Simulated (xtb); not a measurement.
F₆Sb, quartet, at a GFN2-xTB geometry of the parent state (a state made from the parent by changing its charge; the spin is typed, not shown lowest); GFN1-xTB (xtb).

xtb was given this input:
```
$ xtb mol.xyz --gfn 1 --chrg 0 --uhf 3 --json

# file mol.xyz
7

F     -0.44409035    -1.33755003    -1.30118803
Sb     0.00000000    -0.00000000    -0.00000000
F      1.86128177    -0.22198035    -0.40706450
F      0.13326868    -1.35684607     1.34927937
F     -0.13326868     1.35684607    -1.34927937
F      0.44409035     1.33755003     1.30118803
F     -1.86128177     0.22198035     0.40706450
```

The log (banner, timings and long lists left out):

```
   ID    Z sym.   atoms
    1    9 F      1, 3-7
    2   51 Sb     2

           -------------------------------------------------
          |                Calculation Setup                |
           -------------------------------------------------

           -------------------------------------------------
          |                 G F N 1 - x T B                 |
           -------------------------------------------------

          ...................................................
          :                      SETUP                      :
          :.................................................:
          :  # basis functions                  34          :
          :  # atomic orbitals                  33          :
          :  # shells                           15          :
          :  # electrons                        47          :
          :  # halogen bonds                     0          :
          :  max. iterations                   250          :
          :  Hamiltonian                  GFN1-xTB          :
          :  restarted?                      false          :
          :  GBSA solvation                  false          :
          :  PC potential                    false          :
          :  electronic temp.          300.0000000     K    :
          :  accuracy                    1.0000000          :
          :  -> integral cutoff          0.2500000E+02      :
          :  -> integral neglect         0.1000000E-07      :
          :  -> SCF convergence          0.1000000E-05 Eh   :
          :  -> wf. convergence          0.2000000E-04 e    :
          :  Broyden damping             0.4000000          :
          :  net charge                          0          :
          :  unpaired electrons                  3          :
          ...................................................

 iter      E             dE          RMSdq      gap      omega  full diag
   1    -33.1199280 -0.331199E+02  0.525E+00    9.13       0.0  T
   2    -33.1233199 -0.339194E-02  0.327E+00    9.49       1.0  T
   3    -33.1232879  0.320167E-04  0.801E-02    9.43       1.0  T
   4    -33.1233387 -0.507822E-04  0.109E-03    9.47      34.7  T
   5    -33.1233387 -0.106623E-08  0.716E-04    9.47      52.8  T
   6    -33.1233387  0.275850E-08  0.433E-04    9.47      87.3  T
   7    -33.1233387 -0.277797E-08  0.465E-05    9.47     812.8  T
   8    -33.1233387 -0.403304E-10  0.798E-07    9.47   47368.6  T

[...]
         :: total energy             -33.113757494009 Eh    ::
[...]
        26                         -0.1387574              -3.7758 (LUMO)
        27                         -0.1387574              -3.7758
        28                         -0.1387574              -3.7758
        29                         -0.0868168              -2.3624
        30                         -0.0868168              -2.3624
        31                         -0.0868167              -2.3624
        32                          0.0769380               2.0936
        33                          0.0769380               2.0936
      -------------------------------------------------------------
                  HL-Gap            0.3479123 Eh            9.4672 eV
             Fermi-level           -0.4657621 Eh          -12.6740 eV

  Mulliken/CM5 charges         n(s)   n(p)   n(d)
     1F    -0.15449 -0.18547   1.873  5.282  0.000
     2Sb    0.92695  1.11281   1.911  1.406  0.756
     3F    -0.15449 -0.18547   1.873  5.282  0.000
     4F    -0.15449 -0.18547   1.873  5.282  0.000
     5F    -0.15449 -0.18547   1.873  5.282  0.000
     6F    -0.15449 -0.18547   1.873  5.282  0.000
     7F    -0.15449 -0.18547   1.873  5.282  0.000

Wiberg/Mayer (AO) data.
largest (>0.10) Wiberg bond orders for each atom

 ---------------------------------------------------------------------------
     #   Z sym  total        # sym  WBO       # sym  WBO       # sym  WBO
 ---------------------------------------------------------------------------
     1   9 F    0.864 --     2 Sb   0.618
     2  51 Sb   3.710 --     3 F    0.618     7 F    0.618     6 F    0.618
                             1 F    0.618     5 F    0.618     4 F    0.618
     3   9 F    0.864 --     2 Sb   0.618
     4   9 F    0.864 --     2 Sb   0.618
     5   9 F    0.864 --     2 Sb   0.618
     6   9 F    0.864 --     2 Sb   0.618
     7   9 F    0.864 --     2 Sb   0.618
 ---------------------------------------------------------------------------

Topologies differ in total number of bonds
Writing topology from bond orders to xtbtopo.mol

 dipole moment from electron density (au)
     X       Y       Z
   0.0000   0.0000   0.0000  total (Debye):    0.000

           -------------------------------------------------
          | TOTAL ENERGY              -33.113757494009 Eh   |
          | GRADIENT NORM               0.122569521137 Eh/α |
          | HOMO-LUMO GAP               9.467174460162 eV   |
           -------------------------------------------------

normal termination of xtb
```
